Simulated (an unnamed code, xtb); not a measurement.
Breaking the C4–H5 bond in CH8BN (SMILES BC.N) (multiplicity 1 held, fragments rigid). Energies count from the point at 1.094 Å.
Geometry at that point (charge 0, multiplicity 1):
```xyz
11

B      0.472     0.472     0.269
H      0.887     0.391     1.406
H      1.205     1.126    -0.442
C     -1.089     0.844     0.149
H     -1.263     1.857     0.522
H     -1.742     0.187     0.738
H     -1.463     0.832    -0.883
N      0.644    -1.081    -0.319
H      0.084    -1.736     0.219
H      1.614    -1.379    -0.272
H      0.343    -1.136    -1.289
```

```json
[
 {"level": "GFN2-xTB", "energy at R = 3.499 Å (kcal/mol)": "129.37", "cost": "-"},
 {"level": "R-HF/cc-pVDZ", "energy at R = 3.499 Å (kcal/mol)": "180.38", "cost": "-"},
 {"level": "U-HF/cc-pVDZ", "energy at R = 3.499 Å (kcal/mol)": "87.25", "cost": "-"},
 {"level": "R-MP2/cc-pVDZ", "energy at R = 3.499 Å (kcal/mol)": "149.35", "cost": "-"},
 {"level": "U-MP2/cc-pVDZ", "energy at R = 3.499 Å (kcal/mol)": "109.19", "cost": "-"},
 {"level": "R-SCS-MP2/cc-pVDZ", "energy at R = 3.499 Å (kcal/mol)": "142.46", "cost": "-"},
 {"level": "U-SCS-MP2/cc-pVDZ", "energy at R = 3.499 Å (kcal/mol)": "110.10", "cost": "-"},
 {"level": "R-CCSD/cc-pVDZ", "energy at R = 3.499 Å (kcal/mol)": "121.76", "cost": "-"},
 {"level": "U-CCSD/cc-pVDZ", "energy at R = 3.499 Å (kcal/mol)": "109.02", "cost": "-"},
 {"level": "R-CCSD(T)/cc-pVDZ", "energy at R = 3.499 Å (kcal/mol)": "92.73", "cost": "-"},
 {"level": "U-CCSD(T)/cc-pVDZ", "energy at R = 3.499 Å (kcal/mol)": "109.65", "cost": "-"},
 {"level": "CASSCF(2,2)/cc-pVDZ", "energy at R = 3.499 Å (kcal/mol)": "98.28", "cost": "-"},
 {"level": "SC-NEVPT2 on CASSCF(2,2)/cc-pVDZ", "energy at R = 3.499 Å (kcal/mol)": "107.83", "cost": "×1"},
 {"level": "FIC-NEVPT4(SD) on CASSCF(2,2)/cc-pVDZ", "energy at R = 3.499 Å (kcal/mol)": "108.57", "cost": "×1"},
 {"level": "FIC-MRCISD on CASSCF(2,2)/cc-pVDZ", "energy at R = 3.499 Å (kcal/mol)": "107.16", "cost": "-"},
 {"level": "FIC-MRCISD+Q on CASSCF(2,2)/cc-pVDZ", "energy at R = 3.499 Å (kcal/mol)": "108.68", "cost": "×1"}
]
```

The rows run from 87.25 (U-HF/cc-pVDZ) to 180.38 kcal/mol (R-HF/cc-pVDZ). In cc-pVDZ the value moves U-HF 87.25, U-MP2 109.19, U-CCSD 109.02, U-CCSD(T) 109.65, a shift of 22.40 from U-HF to U-CCSD(T). At this stretch restricted coupled cluster breaks down: R-CCSD (121.76) ends too high and R-CCSD(T) (92.73) falls too low beside the NEVPT and MRCI rows (107.16 to 108.68), a failure of the method on a closed-shell reference and not the bond's true energy.

Restricted levels (R-, RO-) in cc, def2 and unpolarised 6-31G sets keep to the state of the molecule at rest. Unrestricted levels (U-) break spin symmetry where that is lower. Active spaces are followed from a long bond inwards. Levels need not reach the same state.

Frozen-core correlation.

Doubts at one or more of the structures used: a restricted determinant that unrestricted orbitals would lower (R-HF/cc-pVDZ, R-MP2/cc-pVDZ, R-SCS-MP2/cc-pVDZ, R-CCSD/cc-pVDZ, R-CCSD(T)/cc-pVDZ); a spin-contaminated determinant (U-HF/cc-pVDZ, U-MP2/cc-pVDZ, U-SCS-MP2/cc-pVDZ, U-CCSD/cc-pVDZ, U-CCSD(T)/cc-pVDZ); other coupled-cluster roots lie near (R-CCSD/cc-pVDZ, R-CCSD(T)/cc-pVDZ); T1 above 0.05 (R-CCSD/cc-pVDZ, R-CCSD(T)/cc-pVDZ).

The values were computed with the unnamed code (Gaussian orbitals); xtb for the GFN methods. Each number belongs to the level named beside it. The GFN methods have no spin term and hold the electronic entropy of 300 K.

Costs are rough ratios of core time to SC-NEVPT2 on CASSCF(2,2)/cc-pVDZ (about 7 s over the structures, on one shared machine); a dash marks a level with no comparable run of its own.

The unnamed code is a first-principles code.
